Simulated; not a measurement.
Computed with an electronic-structure code on PBE0-D4/def2-TZVP structures; ΔE is electronic, products minus reactants. CCSD(T)/CBS is the MP2 limit (def2-TZVPP, def2-QZVPP) plus CCSD(T) − MP2 in def2-TZVPP, frozen cores. Functionals use def2-TZVPP. One conformer a species, not always the lowest.

`OC1CB1F` + `F[C@@H]1C[C@@H](F)C1(F)F` → `OC1BC1` + `F[C@@H]1[C@@H](F)C(F)(F)[C@H]1F`  (formal exchange of groups at a B–F bond)

CCSD(T)/CBS gives +2.15 eV.

Problem. Another level gave +2.11 eV. Which?
A. SCS-MP2/def2-TZVPP
B. HF/def2-TZVPP
C. BHLYP-D4/def2-TZVPP
D. MP2/def2-TZVPP

Solution. C. BHLYP-D4 2.11, HF/def2-TZVPP 2.06, MP2/def2-TZVPP 2.21, SCS-MP2/def2-TZVPP 2.17 eV.

Largest T1 diagnostic among the species: 0.012.

In def2-TZVPP, CCSD(T) changes the Hartree–Fock value by +0.08 eV (the triples alone add +0.01 eV) and MP2 changes it by +0.15 eV. Leaving LDA and LC-ωPBE aside and taking each functional with its dispersion term where it has one, the values, not all of them listed here, spread over 0.11 eV, from ωB97X-V to B2PLYP. At CCSD(T), def2-SVP lies +0.06 eV from the extrapolated value and def2-TZVPP −0.01 eV.

CCSD(T)/CBS has its own doubt, a few kJ/mol and more with outer-core shells, so smaller differences from it don't rank the levels.

Wall-clock times of runs on species here: PBE0-D4/def2-TZVP vibrational analysis (4 runs), 1.7 to 3.1 min each. They ran on 2 to 8 threads of AMD EPYC 7R13 or Arm Neoverse V1, plus one NVIDIA H100 GPU for one of the runs. Shared hosts and GPUs; development build.
